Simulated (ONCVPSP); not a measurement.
Pseudopotential generation for Po: ONCV, PBE, scalar-relativistic.

ONCVPSP 4.0.1 was run on this input:

```
# ATOM AND REFERENCE CONFIGURATION
# atsym  z   nc   nv     iexc    psfile
  Po 84.00   12    3        4      upf
#
#   n    l    f
    1    0    2.00
    2    0    2.00
    2    1    6.00
    3    0    2.00
    3    1    6.00
    3    2   10.00
    4    0    2.00
    4    1    6.00
    4    2   10.00
    4    3   14.00
    5    0    2.00
    5    1    6.00
    5    2   10.00
    6    0    2.00
    6    1    4.00
#
# PSEUDOPOTENTIAL AND OPTIMIZATION
# lmax
    2
#
#   l,   rc,      ep,       ncon, nbas, qcut
    0    1.85    0.00    3    8    3.30
    1    2.55    0.00    5    8    2.60
    2    1.40    0.00    3    8   13.00
#
# LOCAL POTENTIAL
# lloc, lpopt,  rc(5),   dvloc0
    4    2    1.05    2.00
#
# VANDERBILT-KLEINMAN-BYLANDER PROJECTORs
# l, nproj, debl
    0    1    3.30
    1    2    2.00
    2    3    2.10
#
# MODEL CORE CHARGE
# icmod, fcfact, rcfact
    1    0.45    0.00
#
# LOG DERIVATIVE ANALYSIS
# epsh1, epsh2, depsh
   -3.00    5.00    0.02
#
# OUTPUT GRID
# rlmax, drl
    6.00    0.01
#
# TEST CONFIGURATIONS
# ncnf
    4
# nvcnf
#   n    l    f
    3
    5    2   10.00
    6    0    2.00
    6    1    3.00
#
    3
    5    2   10.00
    6    0    2.00
    6    1    2.00
#
    3
    5    2   10.00
    6    0    2.00
    6    1    1.00
#
    3
    5    2   10.00
    6    0    1.00
    6    1    4.00
#
```

Command:

```bash
oncvpsp.x < Po.dat > Po.out
```

The program printed (shortened: citation, most of the input echo, consistency checks and plot data are left out):

```
ONCVPSP  (Optimized Norm-Conservinng Vanderbilt PSeudopotential)
scalar-relativistic version 4.0.1

#   n    l    f        energy (Ha)
    1    0    2.00    -3.4283652E+03
    2    0    2.00    -6.1874724E+02
    2    1    6.00    -5.2761649E+02
    3    0    2.00    -1.5017038E+02
    3    1    6.00    -1.2423573E+02
    3    2   10.00    -9.8640120E+01
    4    0    2.00    -3.4926091E+01
    4    1    6.00    -2.6433518E+01
    4    2   10.00    -1.6865319E+01
    4    3   14.00    -6.3624023E+00
    5    0    2.00    -6.3175268E+00
    5    1    6.00    -3.9023360E+00
    5    2   10.00    -1.2211469E+00
    6    0    2.00    -6.2152201E-01
    6    1    4.00    -2.0660707E-01

Reference configufation results
  iterations    23
  all-electron total energy (Ha)   -2.21927148D+04

Begin loop to  construct optimized pseudo wave functions
and semi-local pseudopoentials for all angular momenta

Calculating optimized projector #   1

 for l=   0

    Fraction of norm inside rc  0.422105
    Optimizing pswf for qcut=   3.31 a_B^-1,  ecut=   5.48 Ha
    Residual kinetic energy error=  5.92D-03 Ha

    Energy error per electron        Cutoff
         Ha          eV             Ha
         0.01000     0.27211        4.97
         0.00100     0.02721       21.77
         0.00010     0.00272       58.57

   Wellstate for l =  1  n =  8
     eigenvalue =   1.7934
     asymptotic potential =   2.2934
     half-point radius =  4.6071

Calculating optimized projector #   1

 for l=   1

    Fraction of norm inside rc  0.456907
    Optimizing pswf for qcut=   2.59 a_B^-1,  ecut=   3.36 Ha
    Residual kinetic energy error=  7.81D-03 Ha

    Energy error per electron        Cutoff
         Ha          eV             Ha
         0.01000     0.27211        1.96
         0.00100     0.02721       18.69
         0.00010     0.00272       27.09
         0.00001     0.00027       31.15

Calculating optimized projector #   2

 for l=   1

    Fraction of norm inside rc  0.146966
    Optimizing pswf for qcut=   2.59 a_B^-1,  ecut=   3.36 Ha
    Residual kinetic energy error=  5.02D-02 Ha

    Energy error per electron        Cutoff
         Ha          eV             Ha
         0.01000     0.27211        5.76
         0.00100     0.02721       14.53
         0.00010     0.00272       26.42
         0.00001     0.00027       31.44

   Wellstate for l =  2  n =  6
     eigenvalue =   0.8789
     asymptotic potential =   1.3789
     half-point radius =  2.8285

   Wellstate for l =  2  n =  7
     eigenvalue =   2.9789
     asymptotic potential =   3.4789
     half-point radius =  2.9308

Calculating optimized projector #   1

 for l=   2

    Fraction of norm inside rc  0.741308
    Optimizing pswf for qcut=  13.01 a_B^-1,  ecut=  84.62 Ha
    Residual kinetic energy error=  8.92D-09 Ha

    Energy error per electron        Cutoff
         Ha          eV             Ha
         0.01000     0.27211       22.12
         0.00100     0.02721       39.35
         0.00010     0.00272       54.71
         0.00001     0.00027       64.19

Calculating optimized projector #   2

 for l=   2

    Fraction of norm inside rc  0.102291
    Optimizing pswf for qcut=  13.01 a_B^-1,  ecut=  84.62 Ha
    Residual kinetic energy error=  2.36D-09 Ha

    Energy error per electron        Cutoff
         Ha          eV             Ha
         0.01000     0.27211       20.33
         0.00100     0.02721       26.46
         0.00010     0.00272       50.20
         0.00001     0.00027       61.14

Calculating optimized projector #   3

 for l=   2

    Fraction of norm inside rc  0.072996
    Optimizing pswf for qcut=  13.01 a_B^-1,  ecut=  84.62 Ha
    Residual kinetic energy error=  4.65D-09 Ha

    Energy error per electron        Cutoff
         Ha          eV             Ha
         0.01000     0.27211       21.85
         0.00100     0.02721       27.89
         0.00010     0.00272       51.79
         0.00001     0.00027       62.42

Construct Vanderbilt / Kleinmman-Bylander projectors

B matrix Hermiticity error, ll=   1
   1   2   -1.3319E-04

  Orthonormal projector coefficients  7.1315E+00  9.5479E-01

B matrix Hermiticity error, ll=   2
   1   2    4.3623E-04
   1   3   -7.8578E-04
   2   3    2.0506E-04

  Orthonormal projector coefficients  2.4145E+00  3.3688E-01  9.4806E-02

Model core correction analysis
  based on d2Exc/dn_idn_j

d2excae - all-electron derivatives

   -2.118283D-02   -8.378382D-03   -3.140293D-03
   -8.488210D-03   -1.998781D-02   -1.128703D-02
   -3.359070D-03   -1.232522D-02   -8.456607D-03

d2excps - pseudofunction derivatives with no core correction

   -3.241894D-02   -1.076369D-02   -3.978130D-03
   -1.087433D-02   -2.046542D-02   -1.160409D-02
   -4.198489D-03   -1.264999D-02   -8.514045D-03

rms 2nd derivative error    3.936687E-03

Polynomial model core charge

d2excps - pseudofunction derivatives with core correction

   -2.133883D-02   -9.407917D-03   -3.618579D-03
   -9.517771D-03   -1.965157D-02   -1.133561D-02
   -3.837300D-03   -1.237370D-02   -8.408558D-03

rms 2nd derivative error    5.499306E-04

Pseudoatom total energy  -83.374124

Diagnostic tests using Vanderbilt-Kleinman-Bylander pseudopotentials
  1 or more projectors used as specified by nproj input data

   l    rcore       rmatch      e in        delta e   norm test  slope test

   0   1.8596017   1.9160633  -0.6215220   0.0001168   1.0000371   1.0010879

   1   2.5533651   2.6308908  -0.2066071  -0.0000008   1.0000233   1.0000313
run_diag: lschvkbbe ERROR   2   3   1  60  1.79339293E+00  1.56405364E+00
   1   2.5533651   2.6308908   1.7933929  -0.2293393   0.0335796   0.0246622

   2   1.4038311   1.4464544  -1.2211469  -0.0000002   1.0002057   1.0002407
   2   1.4038311   1.4464544   0.8788531   0.0000557   1.0004831   1.0004831
   2   1.4038311   1.4464544   2.9788531   0.0002084   1.0005703   1.0005703

 Testing for bound ghosts
   n   l    E NL Schr. Eq   E Basis Diag.   E Cutoff

       0                       -3.878352     54.04  WARNING - GHOST(-)
   1   0       -0.621405       -0.620093     54.04

   2   1       -0.206608       -0.205242     46.25

   3   2       -1.221147       -1.220863    225.17

 Testing for highly-localized positive-energy ghosts
       l    <radius>/rc     E Basis Diag.   E Cutoff

       1        0.247716        1.787670     46.25  WARNING - GHOST(+)

Test configuration 0

   n   l     f        eae           eps        diff
   1   0  2.0000-3428.36519398
   2   0  2.0000 -618.74723951
   2   1  6.0000 -527.61648548
   3   0  2.0000 -150.17037663
   3   1  6.0000 -124.23572545
   3   2 10.0000  -98.64011953
   4   0  2.0000  -34.92609120
   4   1  6.0000  -26.43351772
   4   2 10.0000  -16.86531935
   4   3 14.0000   -6.36240233
   5   0  2.0000   -6.31752685
   5   1  6.0000   -3.90233604
   5   2 10.0000   -1.22114687   -1.22114708   -2.05D-07
   6   0  2.0000   -0.62152201   -0.62140517    1.17D-04
   6   1  4.0000   -0.20660707   -0.20660783   -7.54D-07

    Total energies and differences
      AE_ref= -2.21927148D+04  AE_tst= -2.21927148D+04  dif=  0.00D+00
      PS_ref= -8.33741243D+01  PS_tst= -8.33741243D+01  dif=  0.00D+00
      PSP excitation error=  0.00D+00

Test configuration 1

   n   l     f        eae           eps        diff
   1   0  2.0000-3428.68291415
   2   0  2.0000 -619.06399065
   2   1  6.0000 -527.93331510
   3   0  2.0000 -150.48677049
   3   1  6.0000 -124.55212578
   3   2 10.0000  -98.95649827
   4   0  2.0000  -35.24224456
   4   1  6.0000  -26.74964217
   4   2 10.0000  -17.18139820
   4   3 14.0000   -6.67842643
   5   0  2.0000   -6.63280312
   5   1  6.0000   -4.21747003
   5   2 10.0000   -1.53497339   -1.53369108    1.28D-03
   6   0  2.0000   -0.91808496   -0.91785331    2.32D-04
   6   1  3.0000   -0.47664706   -0.47666057   -1.35D-05

    Total energies and differences
      AE_ref= -2.21927148D+04  AE_tst= -2.21923763D+04  dif=  3.38D-01
      PS_ref= -8.33741243D+01  PS_tst= -8.30355089D+01  dif=  3.39D-01
      PSP excitation error= -1.65D-04

Test configuration 2

   n   l     f        eae           eps        diff
   1   0  2.0000-3429.04764892
   2   0  2.0000 -619.42686590
   2   1  6.0000 -528.29633280
   3   0  2.0000 -150.84893176
   3   1  6.0000 -124.91429706
   3   2 10.0000  -99.31863676
   4   0  2.0000  -35.60388971
   4   1  6.0000  -27.11122131
   4   2 10.0000  -17.54288140
   4   3 14.0000   -7.03979636
   5   0  2.0000   -6.99256266
   5   1  6.0000   -4.57681010
   5   2 10.0000   -1.89159309   -1.88832177    3.27D-03
   6   0  2.0000   -1.24831076   -1.24799168    3.19D-04
   6   1  2.0000   -0.77750585   -0.77759364   -8.78D-05

    Total energies and differences
      AE_ref= -2.21927148D+04  AE_tst= -2.21917517D+04  dif=  9.63D-01
      PS_ref= -8.33741243D+01  PS_tst= -8.24105833D+01  dif=  9.64D-01
      PSP excitation error= -5.15D-04

Test configuration 3

   n   l     f        eae           eps        diff
   1   0  2.0000-3429.45095351
   2   0  2.0000 -619.82732026
   2   1  6.0000 -528.69699945
   3   0  2.0000 -151.24826226
   3   1  6.0000 -125.31364100
   3   2 10.0000  -99.71793826
   4   0  2.0000  -36.00237930
   4   1  6.0000  -27.50960077
   4   2 10.0000  -17.94110685
   4   3 14.0000   -7.43784136
   5   0  2.0000   -7.38798546
   5   1  6.0000   -4.97144342
   5   2 10.0000   -2.28184135   -2.27594801    5.89D-03
   6   0  2.0000   -1.60358417   -1.60328794    2.96D-04
   6   1  1.0000   -1.10179127   -1.10208416   -2.93D-04

    Total energies and differences
      AE_ref= -2.21927148D+04  AE_tst= -2.21908143D+04  dif=  1.90D+00
      PS_ref= -8.33741243D+01  PS_tst= -8.14725043D+01  dif=  1.90D+00
      PSP excitation error= -1.16D-03

Test configuration 4

   n   l     f        eae           eps        diff
   1   0  2.0000-3428.74955557
   2   0  2.0000 -619.12943817
   2   1  6.0000 -527.99862271
   3   0  2.0000 -150.55276623
   3   1  6.0000 -124.61810015
   3   2 10.0000  -99.02239299
   4   0  2.0000  -35.30836671
   4   1  6.0000  -26.81568714
   4   2 10.0000  -17.24734007
   4   3 14.0000   -6.74433478
   5   0  2.0000   -6.69796792
   5   1  6.0000   -4.28187103
   5   2 10.0000   -1.59468205   -1.59485663   -1.75D-04
   6   0  1.0000   -0.95603220   -0.95615276   -1.21D-04
   6   1  4.0000   -0.50404333   -0.50393608    1.07D-04

    Total energies and differences
      AE_ref= -2.21927148D+04  AE_tst= -2.21919296D+04  dif=  7.85D-01
      PS_ref= -8.33741243D+01  PS_tst= -8.25887582D+01  dif=  7.85D-01
      PSP excitation error= -2.30D-04
```

Note: ghosts flagged at negative energy: s at -105.5 eV; GHOST(+) flagged for p at 48.6 eV. A true bound ghost makes a file unfit for plane-wave use.

The run took about 5.8 s on one core of a shared server CPU.
